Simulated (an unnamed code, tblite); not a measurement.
Species of one formula, Co2C8O8 (singlet), each relaxed with r2SCAN-D4/def2-SVP in the unnamed code.

The xTB rows come from tblite. Single mean-field runs in def2-TZVP are fitted with def2-universal-jkfit.

Run but left out: HF/def2-SVP, HF/def2-TZVP, MP2/def2-SVP, MP2/def2-TZVP, CCSD/def2-SVP, CCSD(T)/def2-SVP (A: restricted singlet, unstable towards broken spin symmetry).

A: The restricted singlet is unstable towards broken spin symmetry in Hartree–Fock (as tested in another run); at PBE-D4/def2-SVP, PBE-D4/def2-TZVP, r2SCAN-D4/def2-TZVP, B97M-V/def2-TZVP and others this wasn't settled. B: The restricted singlet is unstable towards broken spin symmetry in Hartree–Fock (as tested in another run); at PBE-D4/def2-SVP, PBE-D4/def2-TZVP, r2SCAN-D4/def2-TZVP, B97M-V/def2-TZVP and others this wasn't settled.

Other spin states weren't relaxed.

A: Co2(CO)8 bridged (Co₂C₈O₈)

B: Co2(CO)8 unbridged (Co2C8O8)

Question: Estimate which lies lowest at each level, and how far above it the others are (eV).

Answer: 
| level | A | B |
| --- | --- | --- |
| GFN1-xTB | 0.00 | 0.32 |
| GFN2-xTB | 0.00 | 0.33 |
| PBE-D4/def2-SVP | 0.00 | 0.06 |
| PBE-D4/def2-TZVP | 0.00 | 0.09 |
| r2SCAN-D4/def2-TZVP | 0.00 | 0.08 |
| B97M-V/def2-TZVP | 0.00 | 0.02 |
| PBE0-D4/def2-SVP | 0.01 | 0.00 |
| PBE0-D4/def2-TZVP | 0.02 | 0.00 |
Point groups (tolerance 0.1 Å): A C2v, B D2d.

The unnamed code was a development build.
